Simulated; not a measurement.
Single points on diborane mono Et (C₂H₁₀B₂).

```yaml
crystal:
  periodic: [false, false, false]
  atoms:
    - {symbol: B, position_ang: [0.403272, 0.811378, -0.553619]}
    - {symbol: C, position_ang: [-1.043733, 0.167565, -0.536859]}
    - {symbol: C, position_ang: [-1.304617, -1.019714, 0.394689]}
    - {symbol: H, position_ang: [0.649141, 1.754415, -1.281778]}
    - {symbol: H, position_ang: [1.380269, -0.114318, -0.755917]}
    - {symbol: B, position_ang: [1.771179, 0.246902, 0.451464]}
    - {symbol: H, position_ang: [1.623557, -0.687825, 1.209412]}
    - {symbol: H, position_ang: [2.834273, 0.820244, 0.351876]}
    - {symbol: H, position_ang: [0.836267, 1.146262, 0.692439]}
    - {symbol: H, position_ang: [-1.282446, -0.104721, -1.591591]}
    - {symbol: H, position_ang: [-1.757614, 0.996658, -0.320921]}
    - {symbol: H, position_ang: [-1.122323, -0.755011, 1.456840]}
    - {symbol: H, position_ang: [-2.349155, -1.385585, 0.320779]}
    - {symbol: H, position_ang: [-0.638079, -1.876240, 0.163208]}
basis:
  gaussian: {orbitals: def2-SVP, initial_orbitals: start.molden}
hamiltonian: {xc: pbe0, dispersion: d4}
scf: {omitted_lower_state_checks: [starts]}
output: {orbitals: {seedname: orbitals}}
```

The file start.molden holds the orbitals of an earlier run on this structure, at another level or in another basis.

```sh
$ dft run in.yaml --threads 4 --pin off --events-out ev --progress --plain --max-ram 3916MiB
```

Shortened log:

```
Functional definition: PBE0
1204 factors; their error is unknown
mean field evaluation 1: about -3582.0006 eV, gradient 4.7e0 eV
mean field evaluation 2: about -3582.0636 eV, gradient 4.9e-2 eV
mean field evaluation 4: about -3582.0534 eV, gradient 8.7e-5 eV
mean field -3582.05341602 eV, -131.6380350357 hartree, gradient 6.4e-6 eV, S^2 0.000000; 0 other end points of the search recorded, 0 dependent functions left out
reference -3582.05344407 eV, -131.6380360667 hartree; 16, 16 occupied and 90, 90 virtual orbitals, 1204 factors
Total energy: -3582.23881522 eV, -131.6448483307 hartree
Checks for a lower state left out: starts
```

Hardware: 4 threads of Arm Neoverse V2 on a shared host. Wall time 0.85 s.

As the first input, with `gaussian: {orbitals: def2-TZVPD, initial_orbitals: start.molden}`, `hamiltonian: {xc: r2scan, dispersion: d4}` (abridged; 4.7 s):

```
Functional definition: r2SCAN
mean field -3588.18550195 eV, -131.8633850371 hartree, gradient 1.7e-5 eV, S^2 0.000000
Total energy: -3588.24232249 eV, -131.8654731534 hartree
Checks for a lower state left out: starts
```

The first input with `gaussian: {orbitals: def2-TZVP, initial_orbitals: start.molden}`, `hamiltonian: {xc: {name: PBE-QIDH}}` and without the key `output` (abridged; 2.5 s):

```
Functional definition: PBE-QIDH
mean field -3579.07079077 eV, -131.5284255794 hartree, gradient 1.2e-6 eV, S^2 0.000000
4 core orbitals not correlated: weight in the atoms' cores, before any rotation towards them, 1.000 or more for the frozen orbitals, at most 0.000 for the correlated occupied ones
second order -18.05828343 eV of doubles, -0.00000000 eV of singles
Total energy: -3585.09023326 eV, -131.7496360108 hartree
Checks for a lower state left out: starts
```

First input, but with `gaussian: {orbitals: def2-TZVPP, initial_orbitals: start.molden}`, `correlation: {method: ccsd_t}` and without the key `hamiltonian` (abridged; 6.7 min):

```
Functional definition: HF
mean field -3563.04551473 eV, -130.9395075474 hartree, gradient 2.2e-6 eV, S^2 0.000000
4 core orbitals not correlated: weight in the atoms' cores, before any rotation towards them, 1.000 or more for the frozen orbitals, at most 0.000 for the correlated occupied ones
second order -16.64158686 eV of doubles, -0.00000000 eV of singles
cycle   1  -17.69293441 eV  change    -1.1e0 eV  update   8.3e-2
cycle   2  -18.16143948 eV  change   -4.7e-1 eV  update   2.4e-2
cycle   3  -18.21405466 eV  change   -5.3e-2 eV  update   8.1e-3
cycle   4  -18.21149980 eV  change    2.6e-3 eV  update   1.9e-3
cycle   5  -18.21123700 eV  change    2.6e-4 eV  update   6.9e-4
cycle   6  -18.21118856 eV  change    4.8e-5 eV  update   2.0e-4
cycle   7  -18.21116156 eV  change    2.7e-5 eV  update   6.3e-5
cycle   8  -18.21116618 eV  change   -4.6e-6 eV  update   2.2e-5
perturbative correction -0.67266880 eV, -0.0247201224 hartree
Total energy: -3581.92934971 eV, -131.6334756828 hartree
Checks for a lower state left out: starts
```

As the first input, with `gaussian: {orbitals: def2-TZVP, initial_orbitals: start.molden}`, `hamiltonian: {xc: {name: BHLYP}, dispersion: d4}` (abridged; 1.6 s):

```
Functional definition: BHLYP
mean field -3588.34781332 eV, -131.8693498699 hartree, gradient 1.2e-5 eV, S^2 0.000000
Total energy: -3588.59229073 eV, -131.8783342491 hartree
Checks for a lower state left out: starts
```

As the first input, with `gaussian: {orbitals: def2-TZVP, initial_orbitals: start.molden}`, `hamiltonian: {xc: pbe, dispersion: d4}` (abridged; 1.3 s):

```
Functional definition: PBE
mean field -3584.78144926 eV, -131.7382884081 hartree, gradient 1.3e-5 eV, S^2 0.000000
Total energy: -3585.00265927 eV, -131.7464177259 hartree
Checks for a lower state left out: starts
```

As the first input, with `gaussian: {orbitals: def2-TZVP, initial_orbitals: start.molden}`, `hamiltonian: {xc: {name: revPBE}, dispersion: d4}` (abridged; 1.4 s):

```
Functional definition: revPBE
mean field -3589.55101686 eV, -131.9135667847 hartree, gradient 1.2e-5 eV, S^2 0.000000
Total energy: -3590.30536205 eV, -131.9412884588 hartree
Checks for a lower state left out: starts
```

Geometry: PBE-D4/def2-SVP.

Correlated methods freeze 4 core orbitals.
